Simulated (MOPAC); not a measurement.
A run for MOPAC: PM7 on GaH5O (SMILES O.[GaH3]), a point of a bond scan (R = 2.755 Å).

```
PM7 1SCF PRECISE CHARGE=0 THREADS=1
GaH5O

Ga    -0.45035278 1     0.23176608 1    -0.07145604 1
H     -0.80740159 1     1.06679468 1     2.52961504 1
H      0.14123042 1     1.26273649 1    -1.11585189 1
H     -1.22397120 1    -1.02507863 1    -0.61947991 1
O      1.46732448 1    -0.83528233 1     0.30113237 1
H      2.14119753 1    -0.23298389 1     0.63996426 1
H      1.81826432 1    -1.21608917 1    -0.51342440 1
```

Output:

```
*******************************************************************************
 **                                                                           **
 **                              MOPAC v23.2.5                                **
 **                                                                           **
 *******************************************************************************
 ** MOPAC's Digital Object Identifier: https://doi.org/10.5281/zenodo.6511958 **
 **                                                                           **
 ** Please cite the open-source release paper for use of this MOPAC version:  **
 ** J. E. Moussa and J. J. P. Stewart (2026)                                  **
 ** MOPAC: An open-source semiempirical molecular orbital program             **
 ** J. Open Source Softw., 11(119), 8025, https://doi.org/10.21105/joss.08025 **
 *******************************************************************************

                              PM7 CALCULATION RESULTS

 *******************************************************************************
 *  PM7        - The PM7 Hamiltonian to be used
 *
 *
 *
 *                 CHARGE ON SYSTEM = 0
 *
 *
 *
 *  PRECISE    - TIGHTER CRITERIA TO BE USED
 *  1SCF       - DO 1 SCF AND THEN STOP
 *  THREADS=1  - MULTI-THREADING NOT USED
 *  T=         - A TIME OF 172800.0 SECONDS REQUESTED
 *  DUMP=N     - RESTART FILE WRITTEN EVERY 7200.0 SECONDS REQUESTED
 *******************************************************************************
PM7 1SCF PRECISE CHARGE=0 THREADS=1
 GaH5O

   ATOM   CHEMICAL          X               Y               Z
  NUMBER   SYMBOL      (ANGSTROMS)     (ANGSTROMS)     (ANGSTROMS)

     1      Ga         -0.45035278  *   0.23176608  *  -0.07145604  *
     2       H         -0.80740159  *   1.06679468  *   2.52961504  *
     3       H          0.14123042  *   1.26273649  *  -1.11585189  *
     4       H         -1.22397120  *  -1.02507863  *  -0.61947991  *
     5       O          1.46732448  *  -0.83528233  *   0.30113237  *
     6       H          2.14119753  *  -0.23298389  *   0.63996426  *
     7       H          1.81826432  *  -1.21608917  *  -0.51342440  *



          CARTESIAN COORDINATES

    NO.       ATOM           X           Y           Z

     1        Ga         -0.4504      0.2318     -0.0715
     2         H         -0.8074      1.0668      2.5296
     3         H          0.1412      1.2627     -1.1159
     4         H         -1.2240     -1.0251     -0.6195
     5         O          1.4673     -0.8353      0.3011
     6         H          2.1412     -0.2330      0.6400
     7         H          1.8183     -1.2161     -0.5134

 General Reference for PM7:
 "Optimization of Parameters for Semiempirical Methods VI: More Modifications to the
 NDDO Approximations and Re-optimization of Parameters", J. J. P. Stewart, J. Mol. Mod., 1:32, 19 (2013)
 https://link.springer.com/article/10.1007/s00894-012-1667-x

           Empirical Formula: H5 O Ga  =     7 atoms



      MOLECULAR POINT GROUP   :   C1


      RHF CALCULATION, NO. OF DOUBLY OCCUPIED LEVELS = 7


 -------------------------------------------------------------------------------
 PM7 1SCF PRECISE CHARGE=0 THREADS=1
 GaH5O



     1SCF WAS SPECIFIED, SO BFGS WAS NOT USED
     SCF FIELD WAS ACHIEVED


                              PM7 CALCULATION
                                                       MOPAC v23.2.5 Linux




          FINAL HEAT OF FORMATION =         56.19267 KCAL/MOL =     235.11013 KJ/MOL


          COSMO AREA              =         98.59 SQUARE ANGSTROMS
          COSMO VOLUME            =         77.38 CUBIC ANGSTROMS

          IONIZATION POTENTIAL    =          6.577322 EV
          HOMO LUMO ENERGIES (EV) =         -6.577  0.595
          NO. OF FILLED LEVELS    =          7
          MOLECULAR WEIGHT        =         90.7739         POINT GROUP:  C1

          MOLECULAR DIMENSIONS (Angstroms)

            Atom       Atom       Distance
            H     7    H     2     4.62231
            H     6    H     4     3.61389
            H     3    O     5     2.49266


          SCF CALCULATIONS        =          1





   ATOM   CHEMICAL          X               Y               Z
  NUMBER   SYMBOL      (ANGSTROMS)     (ANGSTROMS)     (ANGSTROMS)

     1      Ga         -0.45035278  *   0.23176608  *  -0.07145604  *
     2       H         -0.80740159  *   1.06679468  *   2.52961504  *
     3       H          0.14123042  *   1.26273649  *  -1.11585189  *
     4       H         -1.22397120  *  -1.02507863  *  -0.61947991  *
     5       O          1.46732448  *  -0.83528233  *   0.30113237  *
     6       H          2.14119753  *  -0.23298389  *   0.63996426  *
     7       H          1.81826432  *  -1.21608917  *  -0.51342440  *

                             CARTESIAN COORDINATES

   1   Ga       -0.450352780     0.231766080    -0.071456040
   2    H       -0.807401590     1.066794680     2.529615040
   3    H        0.141230420     1.262736490    -1.115851890
   4    H       -1.223971200    -1.025078630    -0.619479910
   5    O        1.467324480    -0.835282330     0.301132370
   6    H        2.141197530    -0.232983890     0.639964260
   7    H        1.818264320    -1.216089170    -0.513424400


           Empirical Formula: H5 O Ga  =     7 atoms



      MOLECULAR POINT GROUP   :   C1


                  EIGENVALUES
 -30.73743 -18.91630 -18.22311 -15.31205 -13.11652 -10.18594  -6.57732   0.59501
   1.66122   3.46066   3.98589   5.32878   5.54389


              NET ATOMIC CHARGES AND DIPOLE CONTRIBUTIONS

  ATOM NO.   TYPE          CHARGE      No. of ELECS.   s-Pop       p-Pop
    1         Ga          -0.037673        3.0377     1.24575     1.79192
    2          H          -0.075482        1.0755     1.07548
    3          H          -0.000076        1.0001     1.00008
    4          H           0.017057        0.9829     0.98294
    5          O          -0.590553        6.5906     1.79113     4.79943
    6          H           0.346195        0.6538     0.65381
    7          H           0.340531        0.6595     0.65947
 DIPOLE           X         Y         Z       TOTAL
 POINT-CHG.     2.646    -0.520    -1.584     3.128
 HYBRID         0.599    -0.165    -0.308     0.693
 SUM            3.245    -0.686    -1.892     3.818


          ATOMIC ORBITAL ELECTRON POPULATIONS

     Atom    s        px        py        pz
    1 Ga   1.24575   0.30200   0.69128   0.79864
    2  H   1.07548
    3  H   1.00008
    4  H   0.98294
    5  O   1.79113   1.54682   1.69725   1.55535
    6  H   0.65381
    7  H   0.65947

 **********************
 *                    *
 * JOB ENDED NORMALLY *
 *                    *
 **********************




 == MOPAC DONE ==
```

The run finished.

Cost: around 0.010 core-seconds (rough).
